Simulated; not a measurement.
C2H2N, charge -1, singlet, at a GFN2-xTB geometry (a gas-phase anion, which may not be bound at this level); MP2/6-31G.

A correct input:

The input:
Input:
```yaml
crystal:
  periodic: [false, false, false]
  atoms:
    - {symbol: C, position_ang: [0.00239539, -0.05738577, -1.17430271]}
    - {symbol: C, position_ang: [-0.00030500, -0.00940597, 0.17345626]}
    - {symbol: N, position_ang: [-0.00297384, 0.15282315, 1.34104101]}
    - {symbol: H, position_ang: [0.92298158, -0.33199703, -1.68935248]}
    - {symbol: H, position_ang: [-0.91470705, -0.33701456, -1.69285587]}
basis:
  gaussian:
    orbitals: 6-31G
total_charge: -1
magnetization: {spin_polarized: false}
correlation: {method: mp2}
```

It converges to -131.51592 Eh.

Edit:
```diff
   atoms:
-    - {symbol: C, position_ang: [0.00239539, -0.05738577, -1.17430271]}
+    - {symbol: C, position: [0.00239539, -0.05738577, -1.17430271]}
```

**Question.** What does the program do after this edit?

**Answer.** position was typed without its unit. The program stops before any SCF cycle: `Error: invalid value for 'crystal.atoms': an atom of a molecule in open space has symbol and position_ang alone`.

Edit:
```diff
 correlation: {method: mp2}
+accuracy: tight
```

**Question.** What happens when this is run?

**Answer.** accuracy has a value that isn't offered. The program stops before any SCF cycle: `Error: YAML parse error: error: line 15 column 1: unknown variant 'tight', expected one of low, medium, high`.

Edit:
```diff
-    - {symbol: H, position_ang: [0.92298158, -0.33199703, -1.68935248]}
+    - {symbol: H, position_ang: [0.27857125, -0.13976915, -1.32881764]}
```

**Question.** What does the program do after this edit?

**Answer.** Two atoms were placed far too close. The run ends without an error, but with the wrong result: -128.58316 Eh against -131.51592 Eh for the correct input (2.93 Eh).

Edit:
```diff
 total_charge: -1
-magnetization: {spin_polarized: false}
+magnetization: {spin_polarized: true, initial_magnetization: 1}
 correlation: {method: mp2}
```

**Question.** Predict the outcome of the edited job.

**Answer.** initial_magnetization was given the multiplicity, not the unpaired electrons. The program stops before any SCF cycle: `Error: a molecule whose nuclei and cores have a total charge of 21 cannot have a net charge of -1 together with 1 unpaired electrons`.
